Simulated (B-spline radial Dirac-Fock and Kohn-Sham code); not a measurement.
L3 emission of Cm⁶⁺

System: the Cm⁶⁺ ion in the configuration [Rn] 5f4, inside a Watson sphere of charge -6 and radius 3 Å (a model of the Madelung potential; inside it an electron's potential energy is raised by 28.8 eV).

Input of the calculation (task.json; shells as n, l, electrons):

```json
{"items": [{
  "Z": 96,
  "q": 6,
  "cfg": [[1, 0, 2], [2, 0, 2], [2, 1, 6], [3, 0, 2], [3, 1, 6], [3, 2, 10], [4, 0, 2], [4, 1, 6], [4, 2, 10], [4, 3, 14], [5, 0, 2], [5, 1, 6], [5, 2, 10], [5, 3, 4], [6, 0, 2], [6, 1, 6]],
  "A": 247,
  "rrms": 5.8153,
  "watson": [-6, 3.0],
  "do": ["binding", "quiet", "decay"],
  "holes": ["K", "L1", "L2", "L3", "M1", "M2", "M3", "M4", "M5", "N1", "N2", "N3", "N4", "N5", "N6", "N7"]
}]}
```

Command: `python xray_run.py task.json out`

Model: a relativistic independent-particle model: LDA orbitals of the hole state, radiative multipoles to third order, Auger rates from the Coulomb interaction with a continuum orbital, Dirac-Fock energies. Program: a radial finite-basis atomic code.

| line | multipole | energy (eV) | width (meV) | share (%) |
| --- | --- | --- | --- | --- |
| Lℓ | E1 | 12623.1 | 210 | 4.80 |
| L3-M2 | E2 | 13021.9 | 2.76 | 0.0632 |
| L3-M3 | E2 | 14121.8 | 2.53 | 0.0578 |
| Lα2 | E1 | 14741.8 | 331 | 7.58 |
| Lα1 | E1 | 14956.7 | 2910 | 66.6 |
| Lβ6 | E1 | 17277.5 | 54.3 | 1.24 |
| Lβ15 | E1 | 18045.0 | 67.4 | 1.54 |
| Lβ2 | E1 | 18098.6 | 622 | 14.2 |
| L3-N6 | E2 | 18481.2 | 1.03 | 0.0236 |
| L3-N7 | E2 | 18495.2 | 5.68 | 0.130 |
| Lβ7 | E1 | 18581.3 | 14.6 | 0.333 |
| L3-O4 | E1 | 18844.9 | 14.2 | 0.324 |
| Lβ5 | E1 | 18856.1 | 131 | 3.00 |
| L3-P1 | E1 | 18926.3 | 3.44 | 0.0787 |

The listed lines hold 100.0 % of the radiative rate. The radiative width is 4.37 eV in the length form and 4.44 eV in the velocity form; the two differ because the transition energies are not eigenvalue differences of the potential that gave the orbitals.

Values without a named source are computed, but for edge energies of neutral atoms, which are taken from tables.
